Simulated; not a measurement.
All-electron atom: Hs3+ in [Rn] 5f14 6d4 7s1. Method: scalar-relativistic Kohn-Sham, LDA (Slater exchange, Perdew-Wang correlation), spin-polarised, spherical densities, finite nucleus; open shells are filled with parallel spins first (spin-orbit coupling, left out, can overturn this in heavy ions); Fermi nuclear charge, rms radius 5.97 fm (estimated from 0.836 A^(1/3) + 0.57 fm); computed with a radial shooting solver on a logarithmic mesh with Libxc functionals.

Normalised radial functions P(r) = r R(r), r in bohr:

```
   r/bohr * 6p down, o 6d down (the largest magnitude, 1.07, reaches the edge; | marks zero, & curves that meet)
0.0005404                             &
0.0006291                             &
0.0007383                             &
0.0008595                             &
 0.001001                             &
 0.001165                             &
 0.001367                             &
 0.001591                             &
 0.001853                             &
 0.002157                             &
 0.002531                             o*
 0.002946                             o*
  0.00343                             o*
 0.003993                             o*
 0.004686                             o*
 0.005455                             o *
 0.006351                             o *
 0.007393                             o *
 0.008676                             o  *
   0.0101                             o  *
  0.01176                             o   *
  0.01369                             o   *
  0.01594                             |o   *
   0.0187                             |o   *
  0.02177                             |o    *
  0.02534                             | o  *
   0.0295                             | o  *
  0.03462                             |  o*
  0.04031                             | *o
  0.04693                             *   o
  0.05463                           * |    o
  0.06411                        *    |    o
  0.07463                      *      |    o
  0.08688                     *       |   o
   0.1011                      *      |  o
   0.1187                         *   |o
   0.1382                           o |*
   0.1609                        o    |     *
   0.1873                       o     |        *
   0.2198                      o      |         *
   0.2558                        o    |      *
   0.2978                           o |*
   0.3467                      *      |  o
   0.4037                *            |      o
   0.4737              *              |         o
   0.5514                  *          |         o
    0.642                           * |      o
   0.7474                             |o       *
    0.877                       o     |                   *
    1.021                o            |                         *
    1.189           o                 |                          *
    1.384        o                    |                       *
    1.624        o                    |                  *
     1.89          o                  |            *
    2.201             o               |       *
    2.562                 o           |   *
    3.007                     o       | *
      3.5                        o    |*
    4.075                          o  *
    4.744                            o*
    5.567                             &
     6.48                             &
    7.544                             &
```

6p down: eigenvalue -77.603 eV, 4 radial nodes at r = 0.0478, 0.135, 0.304, 0.658 bohr, <r> = 1.27 bohr, 90 % of the charge inside 1.81 bohr. 6d down (empty): eigenvalue -32.516 eV, 3 radial nodes at r = 0.124, 0.319, 0.764 bohr, <r> = 1.80 bohr, 90 % of the charge inside 2.67 bohr.

The run behind this took 0.3 s of wall time on one thread (processor not recorded).
